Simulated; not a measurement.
System: CHCl, charge 0, singlet. The singlet is the ground state of this carbene; the triplet lies above it and is not computed here. CHCl (SMILES [CH]Cl).
B3LYP-D3(BJ)/def2-TZVP minimum from the program:
```
C
H 1 1.1091
Cl 1 1.6972 2 102.31
```

Total energies in cc-pV(Q+d)Z, 12 correlated electrons, 6 frozen orbitals. Open shells are spin-unrestricted; no spin-orbit coupling. Correlated methods leave the cores frozen. No relativity. The restricted determinant of CHCl ([CH]Cl, singlet) is unstable towards broken spin symmetry in at least one set run.

```json
[
 {"method": "HF", "program": "unnamed code", "energy (Eh)": "-497.86133", "minus CCSDT(Q) (mEh)": "405.81"},
 {"method": "MP2", "program": "unnamed code", "energy (Eh)": "-498.21672", "minus CCSDT(Q) (mEh)": "50.43"},
 {"method": "CCSD", "program": "unnamed code", "energy (Eh)": "-498.24556", "minus CCSDT(Q) (mEh)": "21.59"},
 {"method": "CCSD(T)", "program": "unnamed code", "energy (Eh)": "-498.26483", "minus CCSDT(Q) (mEh)": "2.31"},
 {"method": "CCSDT(Q)", "program": "unnamed code", "energy (Eh)": "-498.26715", "minus CCSDT(Q) (mEh)": "0.00"}
]
```

Rough core times of the program's runs on a shared machine: CCSD(T) 20 s, CCSDT(Q) 40 min.
